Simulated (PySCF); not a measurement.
The numbers below are computed, except where a source is named.
# SiGeH3NO3F3

The system: SiGeH3NO3F3, a small molecule (built as: Ge site whose three back bonds go to H, NH2, OSiF3; end group OO); neutral, doublet. The structure, one conformer, was relaxed in the gas phase by PBE0-D3(BJ)/def2-SVP. No frequency run checks that it is a minimum.

SMILES: [NH2][GeH]([O][O])[O][Si](F)(F)F

Coordinates in Å:
```
Ge1    -0.035   -1.098   -0.458
N2      0.297    0.121   -1.726
O3      0.294   -0.259    1.074
Si4     0.388    1.303    1.471
F5      1.012    1.461    2.927
F6     -1.026    2.036    1.451
F7      1.349    2.079    0.447
O8     -1.853   -1.385   -0.577
O9     -2.173   -2.476    0.074
H10     0.599   -2.480   -0.363
H11     0.099   -0.076   -2.700
H12     1.087    0.746   -1.602
```

EPR values by unrestricted B3LYP, IGLO-III on F N O Si, def2-TZVP-core on Ge, pcH-1 on H (-core: s and p functions uncontracted, three tight s functions added).

Question: Predict g and the largest hyperfine couplings. Where does the spin sit?

Answer: g = 2.0020, 2.0075, 2.0374. The spin sits on O9 (73 %, bonded to 1 O), O8 (28 %, bonded to 1 Ge + 1 O) by Mulliken populations.
```tsv
atom	isotope	isotropic (MHz)	dipolar, principal values (MHz)
O9	17O	-51.4	-233.5, 115.4, 118.1
O8	17O	-28.1	-109.1, 51.8, 57.3
Ge1	73Ge	8.2	-0.7, -0.1, 0.8
H10	1H	-2.4	-3.3, -3.0, 6.3
H11	1H	0.3	-1.5, -1.4, 2.9
O3	17O	-1.3	-1.3, 0.6, 0.7
```

Question: How do the isotropic couplings move with BHandHLYP?

Answer: O9 -51.4 to -85.1 MHz, O8 -28.1 to -44.1 MHz, Ge1 8.2 to 7.2 MHz, H10 -2.4 to -2.6 MHz.

Hyperfine couplings lack scalar relativity, which matters from Cu on.

The 2 runs behind this took 14 min in all, one thread each of Arm Neoverse V1 on a shared host, launched as `OMP_NUM_THREADS=1 python cluster_run.py task.json out`.
